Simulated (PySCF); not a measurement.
**How methods differ on the ionisation energy of Db⁶⁶⁺**

Db⁶⁶⁺ [Kr] 4d3 [4d3/2^3, M_J = 3/2] → Db⁶⁷⁺ [Kr] 4d2 [4d3/2^2, M_J = 2], as a difference of total energies. All numbers are calculated (PySCF 2.14, the two-component X2C-1e Hamiltonian, in an uncontracted even-tempered set (15 s from 13 bohr⁻², ratio 2.8; 14 p from 17 bohr⁻², ratio 2.8; 9 d from 17 bohr⁻², ratio 2.8; 3 f from 61 bohr⁻², ratio 3)). Correlated levels: [Ar] 3d10 frozen; the 88 highest virtual spinors dropped. "Screened" scales the spin-orbit matrix elements by Boettger's factors to mimic the two-electron term; Breit and QED terms are absent.

```
                    method  ionisation energy (eV)
           GHF (spin-free)                  4648.4
          GMP2 (spin-free)                  4648.2
 GHF (screened spin-orbit)                  4708.2
GMP2 (screened spin-orbit)                  4708.6
```

Breit and QED terms and the two-electron picture change are absent.

The spin-free rows relax to the high-spin LS determinant and lack the spin-orbit shift.

The labels give the starting determinants; with spin-orbit coupling the two ends relaxed to ⟨J²⟩ = 3.75, ⟨L²⟩ = 7.74, ⟨S²⟩ = 2.39 and ⟨J²⟩ = 6.00, ⟨L²⟩ = 10.35, ⟨S²⟩ = 1.87.

For comparison: 4710 ± 40 eV (theoretical estimate listed by NIST; NIST Atomic Spectra Database, ionization energies).
